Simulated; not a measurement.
Valence configurations of Pu (all share [Rn]). Method: scalar-relativistic Kohn-Sham, PBEsol, spin-unpolarised, spherical densities, finite nucleus; Fermi nuclear charge, rms radius 5.8948 fm; computed with a radial shooting solver on a logarithmic mesh with Libxc functionals. Energies are relative to 5f6 7s2; eigenvalues in eV.

[
 {"valence": "5f6 7s2", "E (eV)": "0.000", "e(5f)": "-2.015", "e(6d)": "-", "e(7p)": "-", "e(7s)": "-3.877"},
 {"valence": "5f5.5 6d0.5 7s2", "E (eV)": "0.626", "e(5f)": "-3.562", "e(6d)": "-1.789", "e(7p)": "-", "e(7s)": "-4.159"},
 {"valence": "5f6 6d0.5 7s1.5", "E (eV)": "1.272", "e(5f)": "-1.746", "e(6d)": "-1.211", "e(7p)": "-", "e(7s)": "-3.772"},
 {"valence": "5f6 7s1.5 7p0.5", "E (eV)": "1.491", "e(5f)": "-2.792", "e(6d)": "-", "e(7p)": "-1.336", "e(7s)": "-4.372"},
 {"valence": "5f6 6d1 7s1", "E (eV)": "2.557", "e(5f)": "-1.540", "e(6d)": "-1.115", "e(7p)": "-", "e(7s)": "-3.698"},
 {"valence": "5f6 7s1 7p1", "E (eV)": "3.031", "e(5f)": "-3.523", "e(6d)": "-", "e(7p)": "-1.678", "e(7s)": "-4.807"},
 {"valence": "5f5 7s2 7p1", "E (eV)": "3.380", "e(5f)": "-7.738", "e(6d)": "-", "e(7p)": "-1.958", "e(7s)": "-5.709"},
 {"valence": "5f6 7s0.5 7p1.5", "E (eV)": "4.618", "e(5f)": "-4.218", "e(6d)": "-", "e(7p)": "-1.972", "e(7s)": "-5.196"},
 {"valence": "5f8", "E (eV)": "6.756", "e(5f)": "-0.242", "e(6d)": "-", "e(7p)": "-", "e(7s)": "-"}
]

NIST lists [Rn] 5f6 7s2 as the ground configuration; this level of theory agrees among the configurations tried. The energies are those of spherical spin-averaged densities, not of single terms. No valid solution was reached for [Rn] 5f7 7s1.

Run times: 10 timed runs behind this (1 unconverged or failed) lasted 0.19 to 2.1 s of wall time each (median 0.21 s), on one thread (processor not recorded).
